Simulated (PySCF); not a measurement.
Compound: CH6B2O.
Geometry (PBE0-D3(BJ)/def2-SVP, Å), atoms numbered from 1 in this order:
```xyz
10
CH6B2O angstrom
B      1.7097    0.1241    0.2492
C      0.3805   -0.0424   -0.5405
O     -0.7364    0.6688   -0.0479
B     -1.8332    0.0740    0.4347
H      2.6863   -0.4463   -0.1780
H      1.7839    0.7895    1.2531
H      0.5745    0.2817   -1.5832
H      0.1579   -1.1277   -0.6252
H     -2.7123    0.7939    0.8459
H     -1.9158   -1.1398    0.4440
```

Jobs on this species (10 atoms, 30 electrons) with PySCF (density fitting). Hardware of each: one thread of an Arm Neoverse V1, on a shared host. Times come from a shared host and carry two figures at best. Peak memory is the resident size of the whole Python process, interpreter and libraries included.

```
level and settings                                                                           work  basis functions  SCF cycles  wall time  peak memory
       B3LYP/pcJ-0    spin–spin couplings from 9 perturbed nuclei, spin–dipole term for 2 of them               70           ?          ?            ?
   B3LYP/def2-SVPD  10 singlets by full TDDFT, 4 Tamm–Dancoff triplets, polarisability, ΔSCF ions              131          12       49 s     0.60 GiB
     PBE0/pcSseg-2                                                                     shieldings              228          13       17 s     0.95 GiB
      KT3/pcSseg-2                                                                     shieldings              228          14       25 s     0.68 GiB
         KT2/pcJ-1    spin–spin couplings from 9 perturbed nuclei, spin–dipole term for 2 of them              168          14       13 s     0.44 GiB
   CAM-B3LYP/pcJ-1    spin–spin couplings from 9 perturbed nuclei, spin–dipole term for 2 of them              168          12       24 s     0.75 GiB
       HF/pcSseg-2                                                                     shieldings              228          10      8.6 s     0.92 GiB
      PBE/pcSseg-2                                                                     shieldings              228          14       24 s     0.68 GiB
  PBE0/aug-cc-pVDZ             10 singlets by full TDDFT, 4 Tamm–Dancoff triplets, polarisability              146          12       13 s     0.64 GiB
```

Task: Fill in the missing figures.

Result: 
- B3LYP/pcJ-0; spin–spin couplings from 9 perturbed nuclei, spin–dipole term for 2 of them: 4.0 s, 0.36 GiB, 12 SCF cycles

Task: What do all jobs in the table cost together?

Result: About 3.0 min; the longest takes about 28 % of that, and about 12 times as long as the shortest.
